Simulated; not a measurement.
Results of a calculation; reference values are marked as such.
Species: neutral oxygen. Configuration: [He] 2s2 2p4 (the NIST ground configuration).

Level of theory: non-relativistic Kohn-Sham, r2SCAN, spin-unpolarised, spherical densities, point nucleus; meta-GGA in the generalised Kohn-Sham scheme (a radial shooting solver on a logarithmic mesh with Libxc functionals).

Energy parts (eV):
total: -2039.683
kinetic: 2033.928
electron-nucleus: -4839.571
Hartree: 991.478
exchange-correlation: -225.519

Orbitals (lengths in bohr, moments of r in powers of bohr; <r^-3> diverges for s and p1/2; r(max) is where P^2 peaks):
| orbital | occ. | eigenvalue (eV) | r(max) | <r^-3> |
|---|---|---|---|---|
| 1s | 2 | -519.9105 | 0.1294 | - |
| 2s | 2 | -25.2755 | 0.8712 | - |
| 2p | 4 | -9.3054 | 0.8267 | 5.056 |

The highest occupied level is 2p at -9.305 eV. For comparison, the ionisation energy in NIST's Atomic Spectra Database is 13.618 eV (measured). In exact Kohn-Sham theory the highest level is minus the ionisation energy, but local and semilocal functionals leave it too shallow, through self-interaction and a potential that decays too fast; potentials with the right tail come closer. The electron density at the nucleus is 312.5 e/bohr^3. Virial ratio -V/T = 2.00283.

Beside tabulated values, note that spin-unpolarised runs miss the spin-polarisation part of the exchange energy of open shells.

Run time: the run behind this needed 0.06 s (wall time) on one thread (processor not recorded).
